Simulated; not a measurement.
A set of 12 reactions (silylene extrusion), with CCSD(T)/CBS values in kJ/mol:

| reaction | ΔE |
| --- | --- |
| `F[SiH2]OBS` → `OBS` + `F[SiH]` | 312.4 |
| `O=C=C[SiH3]` → `C=C=O` + `[SiH2]` | 266.9 |
| `[SiH3][NH][AlH][SiH2]Cl` → `[SiH3][NH][AlH][Cl]` + `[SiH2]` | 163.8 |
| `C[Si](O)(S)BF` → `CBF` + `O[Si]S` | 106.3 |
| `CO[Si](N)(F)[SiH3]` → `CO[Si]F` + `N[SiH3]` | 157.2 |
| `C[SiH](C)Br` → `CC` + `[SiH]Br` | 252.3 |
| `C[SiH2][SiH](C)F` → `C[SiH3]` + `C[Si]F` | 185.3 |
| `C[SiH2][SiH2][AsH2]` → `[SiH3][AsH2]` + `C[SiH]` | 239.9 |
| `F/C=N/[SiH2]F` → `N=CF` + `F[SiH]` | 269.3 |
| `C[SiH2][NH][GeH3]` → `[NH2][GeH3]` + `C[SiH]` | 295.7 |
| `Cl[SiH2][NH][GeH3]` → `[NH2][GeH3]` + `[SiH]Cl` | 273.8 |
| `O[SiH2][CH2][GeH3]` → `O[CH2][GeH3]` + `[SiH2]` | 445.3 |

Computed with an electronic-structure code on PBE0-D4/def2-TZVP structures; ΔE is electronic, products minus reactants. CCSD(T)/CBS is the MP2 limit (def2-TZVPP, def2-QZVPP) plus CCSD(T) − MP2 in def2-TZVPP, frozen cores. This one scheme is used for every species. Functionals use def2-TZVPP. B3LYP here is the variant with VWN-RPA as its local correlation; programs differ in this. For As, Br, Ge outer-core shells are correlated without core-valence functions, which leaves a few kJ/mol of doubt a bond. Scalar relativity is left out up to krypton. One conformer a species, not always the lowest.

Q: Give the mean, mean absolute and largest difference (level minus CCSD(T)/CBS, kJ/mol) for: r2SCAN-D4, PBE0-D4, ωB97M-V, B2PLYP, PBE, r2SCAN, PBE0, B3LYP, HF/def2-TZVPP, MP2/def2-TZVPP, SCS-MP2/def2-TZVPP, CCSD/def2-TZVPP, HF/def2-QZVPP, MP2/CBS(def2). (Best estimate.)

A: The calculation gave: 
| level | mean | mean absolute | largest |
| --- | --- | --- | --- |
| r2SCAN-D4 | 16.4 | 16.4 | 20.9 |
| PBE0-D4 | 9.2 | 9.2 | 22.7 |
| ωB97M-V | -9.1 | 9.1 | -14.9 |
| B2PLYP | -9.4 | 9.4 | -15.5 |
| PBE | -13.1 | 14.8 | -27.8 |
| r2SCAN | 13.6 | 13.6 | 19.1 |
| PBE0 | 0.4 | 6.3 | 14.0 |
| B3LYP | -23.3 | 23.3 | -30.9 |
| HF/def2-TZVPP | -15.3 | 16.2 | -31.1 |
| MP2/def2-TZVPP | 11.5 | 11.5 | 20.6 |
| SCS-MP2/def2-TZVPP | -0.1 | 4.5 | -9.0 |
| CCSD/def2-TZVPP | -9.2 | 9.2 | -13.9 |
| HF/def2-QZVPP | -14.9 | 16.1 | -30.6 |
| MP2/CBS(def2) | 17.8 | 17.8 | 30.4 |

The largest T1 diagnostic in the set is 0.016, for `C=C=O` (customary mark 0.02).

CCSD(T)/CBS is a level of theory with its own doubt, and the functionals carry their triple-zeta basis error, so these figures describe this set and don't rank the functionals.

Wall-clock times of runs on species here (3 to 14 atoms): PBE0-D4/def2-TZVPP single point (31 runs), 0.25 to 6.5 s each on 2 to 4 threads, plus one NVIDIA H100 GPU for 2 of the runs; wB97M-V/def2-TZVPP single point (31 runs), 0.85 to 25 s each on 2 to 4 threads, plus one NVIDIA H100 GPU for 2 of the runs; CCSD(T)/def2-TZVPP single point (31 runs), 0.35 s to 6.7 min each on 2 to 4 threads, plus one NVIDIA H100 GPU for 2 of the runs; CCSD(T)/def2-QZVPP single point (12 runs), 2.1 s to 9 min each on 2 to 4 threads, plus one NVIDIA H100 GPU for one of the runs. They ran on various AMD EPYC, Arm Neoverse and Intel Xeon processors (where recorded). Some hosts and some GPUs were shared, so the times are rough. The program was a development build.
